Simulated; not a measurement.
Reaction (cleavage of the Ge–Si bond): `[GeH3][SiH2][SiH2][SiH2][GeH3]` + `O=C[SeH]` → `O=C[Se][GeH3]` + `[SiH3][SiH2][SiH2][GeH3]`

Computed with an electronic-structure code on PBE0-D4/def2-TZVP structures; ΔE is electronic, products minus reactants. CCSD(T)/CBS is the MP2 limit (def2-TZVPP, def2-QZVPP) plus CCSD(T) − MP2 in def2-TZVPP, frozen cores. DFT in def2-TZVPP. B3LYP here is the variant with VWN-RPA as its local correlation; programs differ in this. For Ge, Se outer-core shells are correlated without core-valence functions, which leaves a few kJ/mol of doubt a bond. Scalar relativity is left out up to krypton. Each species was taken in one conformer, which may not be the lowest.

```
                         species  B3LYP energy (Eh)
`[GeH3][SiH2][SiH2][SiH2][GeH3]`        -5029.88872
                      `O=C[SeH]`        -2516.15849
                 `O=C[Se][GeH3]`        -4594.43393
      `[SiH3][SiH2][SiH2][GeH3]`        -2951.63043
```

**Question.** Work out ΔE.

**Answer.** ΔE = (-4594.43393) + (-2951.63043) − (-5029.88872) − (-2516.15849) = -0.01715 Eh = -10.8 kcal/mol. CCSD(T)/CBS gives -9.8 kcal/mol.

Largest T1 diagnostic among the species: 0.015.

The D4 term adds +1.3 kcal/mol with B3LYP and +0.9 kcal/mol with PBE0; it sums over pairs of atoms, weighted by their polarisabilities, and B3LYP, whose exchange is more repulsive, gets the larger term. In def2-TZVPP, CCSD(T) changes the Hartree–Fock value by +4.0 kcal/mol (the triples alone add +0.2 kcal/mol) and MP2 changes it by +2.7 kcal/mol.

Wall times of runs on species here (5 to 17 atoms): PBE0-D4/def2-TZVPP single point (4 runs), 2.9 to 5.5 s each on 2 to 8 threads, plus one NVIDIA H100 GPU for one of the runs; PBE0-D4/def2-TZVP vibrational analysis (2 runs), 69 s to 2.9 min each on 2 to 8 threads. They ran on various Arm Neoverse processors (where recorded). Some hosts and some GPUs were shared, and the program was a development build.
